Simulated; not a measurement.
Basis sets compared for Ga(THF)Et3 (C₁₀H₂₃GaO). Charge 0, multiplicity 1. Geometry PBE-D4/def2-SVP. The program on 4 threads of Arm Neoverse V1 on a shared host; times are rough, and most runs start from earlier orbitals.

```xyz
35

Ga   -0.279   -0.933    0.200
O     0.038    0.819   -1.110
C     1.297    1.531   -1.082
C     0.988    2.943   -0.532
C    -0.547    2.952   -0.339
C    -1.011    1.800   -1.228
H     1.703    1.569   -2.116
H     1.991    0.941   -0.454
H     1.517    3.138    0.421
H     1.310    3.720   -1.253
H    -0.810    2.737    0.715
H    -1.011    3.918   -0.619
H    -1.954    1.315   -0.912
H    -1.103    2.106   -2.296
C    -0.505    0.038    1.953
C    -0.719   -0.924    3.131
H    -1.368    0.737    1.881
H     0.390    0.673    2.142
H    -0.844   -0.401    4.105
H    -1.623   -1.555    2.991
H     0.136   -1.624    3.255
C     1.479   -1.857   -0.138
C     2.583   -1.586    0.891
H     1.823   -1.596   -1.164
H     1.264   -2.948   -0.186
H     3.531   -2.125    0.669
H     2.842   -0.507    0.960
H     2.276   -1.888    1.915
C    -1.904   -1.627   -0.755
C    -1.683   -1.910   -2.246
H    -2.765   -0.937   -0.608
H    -2.202   -2.563   -0.229
H    -2.581   -2.334   -2.750
H    -1.404   -0.991   -2.804
H    -0.854   -2.632   -2.406
```

Binding counts from free atoms (Ga doublet, O triplet, C triplet, H doublet) in the same basis, without a counterpoise term.

```tsv
level	functions	energy (Eh)	HOMO (eV)	LUMO (eV)	binding per atom (eV)	wall time
PBE-D4/def2-SVP	301	-2393.4878	-4.98	0.07	4.14	8 s
PBE0-D4/def2-SVP	301	-2393.6122	-6.20	0.95	4.10	19 s
```

Q: Estimate the rows for PBE-D4/def2-TZVP, PBE0-D4/def2-TZVP (with forces).

A: 
```tsv
level	functions	energy (Eh)	HOMO (eV)	LUMO (eV)	binding per atom (eV)	wall time
PBE-D4/def2-TZVP	527	-2394.2475	-5.09	-0.29	4.10	16 s
PBE0-D4/def2-TZVP (with forces)	527	-2394.3585	-6.26	0.55	4.05	72 s
```
